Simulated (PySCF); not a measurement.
## Spinor energies of Md⁺ (mendelevium, charge +1)

Start: [Rn] 5f13 7s1; 5f5/2 filled at m_j = -5/2, -3/2, -1/2, +1/2, +3/2, +5/2; 5f7/2 filled at m_j = -5/2, -3/2, -1/2, +1/2, +3/2, +5/2, +7/2; 7s1/2 filled at m_j = +1/2. Calculated with PySCF 2.14 in dyall-v2z (26s23p17d12f2g, 282 functions): generalised Hartree-Fock with the X2C-1e Hamiltonian and a Gaussian nucleus; one run each with spin-orbit coupling (SO) switched off, then screened by Boettger's factors.

```csv
spinor shell,electrons,"ε, spin-free (eV)","ε, screened SO (eV)",weight of nominal j (screened SO),"rms radius, screened SO (bohr)"
1s1/2,2,-146551.4,-146403.5,1.000,0.0131
2s1/2,2,-28629.6,-28582.0,1.000,0.0534
2p1/2,2,-23002.0,-27634.8,1.000,0.0443
2p3/2,4,-23002.0,-21484.8,1.000,0.0551
3s1/2,2,-7537.7,-7522.1,1.000,0.137
3p1/2,2,-5993.8,-7088.2,1.000,0.129
3p3/2,4,-5993.8,-5622.3,1.000,0.150
3d3/2,4,-4795.6,-4959.4,1.000,0.130
4s1/2,2,-2074.2,-2069.0,1.000,0.292
4p1/2,2,-1565.2,-1866.1,1.000,0.290
4p3/2,4,-1565.2,-1461.4,1.000,0.330
4d3/2,4,-1102.2,-1144.3,1.000,0.325
4d5/2,6,-1102.2,-1071.0,1.000,0.336
4f5/2,6,-641.80,-651.08,1.000,0.319
4f7/2,8,-641.80,-630.66,1.000,0.324
5s1/2,2,-499.96,-498.53,1.000,0.593
5p1/2,2,-334.55,-412.57,1.000,0.613
5p3/2,4,-334.55,-307.52,1.000,0.696
5d3/2,4,-170.70,-180.67,0.999,0.767
5d5/2,6,-170.70,-163.22,0.999,0.796
6s1/2,2,-80.360,-80.284,1.000,1.33
6p1/2,2,-38.880,-52.344,0.999,1.47
6p3/2,4,-38.880,-34.707,0.999,1.78
5f5/2,6,-20.181,-21.539,0.981,1.15
5f7/2,7,-20.181,-18.598,0.984,1.21
7s1/2,1,-11.751,-11.810,0.999,3.86
```

**Question.** Where does 3d5/2 lie, and what is the 3d spin-orbit splitting (screened SO)?

**Answer.** At -4677.6 eV, 281.71 eV above 3d3/2.

| quantity | spin-free | screened SO |
| --- | --- | --- |
| E (hartree) | -35600.93023 | -35767.96689 |
| M_J | 4 | 4 |
| ⟨J²⟩ | 20.018 | 20.020 |
| ⟨L²⟩ | 12.017 | 12.693 |
| ⟨S²⟩ | 2.001 | 2.709 |

Each row is a mean over spinors that exchange with the open shell spreads, by up to 7.110 eV (5d5/2).

Breit and QED terms are absent; they matter most for the inner s and p1/2 levels.

Densities and radii are taken from the X2C orbitals without a picture-change correction, which distorts them close to the nucleus.

Without spin-orbit coupling the j labels of p, d and f shells carry no meaning; the spin-free column gives the mean over the occupied spinors of each nl shell.

Of two timed runs behind this, the shorter took 39 s of wall time and the longer 1.7 min, on 8 threads of Intel Xeon 6975P-C. The hosts were shared, so the times are rough. Work shared with other runs, such as the integrals, isn't counted.
